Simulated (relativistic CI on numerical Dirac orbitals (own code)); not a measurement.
## Ts55+: sensitivity of the levels to the model

Base calculation: Dirac-Coulomb-Breit CI, separate exchange-only KLI orbitals for each configuration, model QED (radiative potential, 1s self-energy scaled to tabulated hydrogen-like ionisation energies up to Z = 110 and extrapolated), unscaled Slater integrals.

CI space (outside the closed core [Kr]): 4d10 4f14 5s2, 4d10 4f14 5s 5p, 4d10 4f14 5s 5d, 4d10 4f14 5s 5f, 4d10 4f14 5s 5g, 4d10 4f13 5s2 5p, 4d10 4f14 5p 5d, 4d10 4f14 5s 6s, 4d10 4f13 5s2 5d, 4d10 4f14 5p 5g, 4d10 4f14 5d 5f, 4d10 4f14 5s 6p, 4d9 4f14 5s2 5p, 4d10 4f13 5s2 5f, 4d10 4f14 5s 6d, 4d10 4f13 5s2 6s, 4d10 4f14 5p2, 4d10 4f13 5p3, 4d10 4f14 5d2, 4d10 4f13 5p 5d2, 4d10 4f14 5f2, 4d10 4f13 5p 5f2, 4d10 4f14 5p 5f, 4d10 4f13 5p2 5f, 4d10 4f14 5g2, 4d10 4f13 5p 5g2, 4d10 4f14 5d 5g, 4d10 4f13 5p 5d 5g. Double excitations out of closed p, d and f shells are left out; levels of such configurations are missing from the list, as are those of other unlisted configurations, and high levels can miss mixing partners. These lack a partner that the ground configuration has and come out too high: 4d10 4f13 5s2 5d, 4d9 4f14 5s2 5p, 4d10 4f13 5s2 6s, 4d10 4f13 5s2 5f.

Variants: (1) QED terms removed; (2) non-relativistic limit. Shifts of the energy above 4d10 4f14 5s2 1S_0, in eV, for the lowest level and the first level of each name with at least 55 % of one term (blank where a level changes its place among those of its configuration and J or its character, or is not in the variant):

```csv
Level,Base,Δ(1),Δ(2)
4d10 4f14 5s2 1S_0,0.000,0.000,0.000
4d10 4f14 5s 5p 3P°_0,111.499,+2.029,-26.820
4d10 4f14 5s 5p 3P°_1,120.342,+2.031,-35.663
4d10 4f14 5p2 3P_0,250.114,+4.096,-65.309
4d10 4f14 5s 5p 3P°_2,489.418,+2.125,-404.739
4d10 4f14 5s 5p 1P°_1,503.645,+2.135,-396.995
4d10 4f13 5s2 5p 3D_3,541.004,-1.169,
4d10 4f13 5s2 5p 3G_3,588.768,-1.320,
4d10 4f14 5p2 3P_1,618.999,+4.212,-434.194
4d10 4f14 5p2 1D_2,620.845,+4.183,
4d10 4f14 5s 5d 3D_1,681.716,+2.890,-419.842
4d10 4f14 5s 5d 3D_2,685.844,+2.906,-423.970
4d10 4f14 5s 5d 3D_3,742.761,+2.795,-480.887
4d10 4f14 5s 5d 1D_2,749.555,+2.812,-474.629
```

At this charge energies of transitions that change n are usually good to better than 1 %, and those within a shell (Δn = 0) to a few per cent.

Ionisation energy from the two ground configurations alone: base 3000.46 eV; QED terms removed 3003.33 eV.

LS names give the leading component of a level, which can be under half, so a name can repeat, a term be missing and a line seem to break the LS rules.

Cost: 3 timed runs behind this needed 5.9 to 9.9 s of wall time each, on one thread of Intel Xeon Platinum 8259CL (Skylake/Cascade Lake). The hosts were shared, so the times are rough.
